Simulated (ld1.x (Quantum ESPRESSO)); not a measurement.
## polonium: TM pseudisation with LDA (PZ), fully relativistic reference atom.

ld1.x (Quantum ESPRESSO) 7.5 input, shortened:

```
&input
   title='Po', zed=84., rel=2, dft='PZ', iswitch=3,
   config='[Xe] 4f14 5d10 6s1.75 6p4.25', rel_dist='average'
 /
 &inputp
   pseudotype=2, tm=.true., lloc=3,
   nlcc=.true., new_core_ps=.true., rcore=0.50
 /
4
6S  1  0   1.75   0.00  1.45  1.45  0.0
6P  2  1   4.25   0.00  1.85  1.85  0.0
5D  3  2  10.00   0.00  1.15  1.15  0.0
4F  4  3  14.00   0.00  0.55  0.55  0.0
 &test
   configts(1)='4f14 5d10 6s1.75 6p4.25'
 /
```

Open shells are filled in proportion to 2j + 1 (rel_dist='average').

Problem. Does the potential have ghost states?

Solution. Ghost states, extra bound levels that the all-electron valence spectrum of the same l lacks: s at -2706.9 eV, p1/2 at -2456.2 eV, p3/2 at -2324.3 eV, d5/2 at -811.8 eV, d3/2 at -778.6 eV and 4 more (other channels not judged). A true bound ghost makes a file unfit for plane-wave use. The logarithmic derivative shows an extra or strongly shifted pseudo pole above the reference energy (p3/2 near 1.11 Ry).

Its largest configuration-test error is +108 meV (4f14 5d9 6s2 6p4). 1 of 7 tests not solved or not reliable. Not counted: 4f13 5d10 6s2 6p4 (solver errors, printed error -12747 eV).

Run time: the run behind this took 3.8 s of wall time on one thread (processor not recorded).
